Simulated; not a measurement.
`[Cl][GaH][Br]` + `OC(F)[SiH3]` → `FC([SiH3])[O][GaH][Br]` + HCl at 700 K and 1 bar (ligand exchange at a Ga–Cl bond).

Program: an electronic-structure code. Geometries: PBE0-D4/def2-TZVP. ΔE: electronic, gas phase. CCSD(T)/CBS adds triple-zeta CCSD(T) − MP2 to the extrapolated MP2 energy (def2 sets, frozen cores). This one scheme is used for every species. For Br, Ga outer-core shells are correlated without core-valence functions, which leaves a few kJ/mol of doubt a bond. Scalar relativity is left out up to krypton. One conformer a species, not always the lowest. Close contacts that the SMILES don't draw, and that count in the energies: Ga···F 2.17 Å in `FC([SiH3])[O][GaH][Br]`.

| species | CCSD(T)/CBS energy (Eh) | H − E (kJ/mol) | S (J/(mol·K)) |
| --- | --- | --- | --- |
| `[Cl][GaH][Br]` | -4957.74201 | 66.7 | 377.2 |
| `OC(F)[SiH3]` | -505.08050 | 221.3 | 411.3 |
| `FC([SiH3])[O][GaH][Br]` | -5002.42243 | 244.0 | 562.1 |
| HCl | -460.38127 | 38.4 | 211.8 |

H − E and S are ideal-gas, rigid-rotor, harmonic terms from PBE0-D4/def2-TZVP, for one conformer and one mirror image of each species. 1 Eh = 2625.50 kJ/mol, R = 8.31446 J/(mol·K).

By hand: ΔE, ΔH, ΔS and ΔG.

ΔE = (-5002.42243) + (-460.38127) − (-4957.74201) − (-505.08050) = 0.01881 Eh = 49.4 kJ/mol. Δ(H − E) = 244.0 + 38.4 − 66.7 − 221.3 = -5.6, so ΔH = 43.8 kJ/mol. ΔS = 562.1 + 211.8 − 377.2 − 411.3 = -14.6 J/(mol·K). ΔG = 43.8 − 700 × (-14.6)/1000 = 54.0 kJ/mol.

By hand: the equilibrium constant, and the temperature at which ΔG would vanish if ΔH and ΔS stayed fixed.

log₁₀ K = −ΔG/(RT ln 10) = -4.0. ΔH and −TΔS have one sign here, so there is no such temperature.

The number of gas molecules stays the same, so ΔS is small and ΔH decides. A doubt of 5 kJ/mol in ΔE shifts log₁₀ K by 0.4 here. Other conformers and mirror images would add mixing entropy, several J/(mol·K) or more a flexible species. Modes under 60 cm⁻¹, often nearly free rotors, make the harmonic entropy too high. These are equilibria of isolated gas molecules and say nothing of rates. Largest T1 diagnostic: 0.013 (customary marks: 0.02 for closed shells, 0.045 for open ones).

Wall times of runs on species here (2 to 11 atoms): PBE0-D4/def2-TZVP relaxation (4 runs), 0.65 to 36 s each on 2 threads, plus one NVIDIA H100 GPU for one of the runs; PBE0-D4/def2-TZVP vibrational analysis (4 runs), 1.5 s to 2.2 min each on 2 threads, plus one NVIDIA H100 GPU for one of the runs. They ran on AMD EPYC 7R13 or Arm Neoverse V1 (where recorded). Some hosts and some GPUs were shared, so the times are rough. The program was a development build.
